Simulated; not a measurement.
Values are calculated unless marked as measured or tabulated.
Db, 105 electrons, occupied as [Rn] 5f12 6d4 7s2 7p1 (not the ground configuration). Code: a radial shooting solver on a logarithmic mesh with Libxc functionals. Model: scalar-relativistic Kohn-Sham, PBEsol, spin-polarised, spherical densities, point nucleus; open shells are filled with parallel spins first (spin-orbit coupling, left out, can overturn this in heavy ions).

Normalised radial functions P(r) = r R(r), r in bohr:

r           5f up  6d down
0.002885   0.0000   0.0003
0.0047     0.0000   0.0009
0.007718   0.0001   0.0033
0.01257    0.0008   0.0107
0.02065    0.0045   0.0326
0.03363    0.0218   0.0827
0.05479    0.0897   0.1551
0.08998    0.2868   0.1494
0.1466     0.5874  -0.0748
0.2388     0.5448  -0.2284
0.3921    -0.3378   0.1691
0.6388    -1.1545   0.2853
1.049     -0.8944  -0.4060
1.709     -0.3061  -0.7550
2.784     -0.0454  -0.4968
4.571     -0.0020  -0.1661
7.447     0.0000  -0.0252
12.23     0.0000  -0.0011

5f up: eigenvalue -37.919 eV, 1 radial node at r = 0.337 bohr, <r> = 0.865 bohr, 90 % of the charge inside 1.33 bohr. 6d down (empty): eigenvalue -5.428 eV, 3 radial nodes at r = 0.129, 0.334, 0.808 bohr, <r> = 2.16 bohr, 90 % of the charge inside 3.36 bohr.

The run behind this took 0.41 s on one thread (processor not recorded).
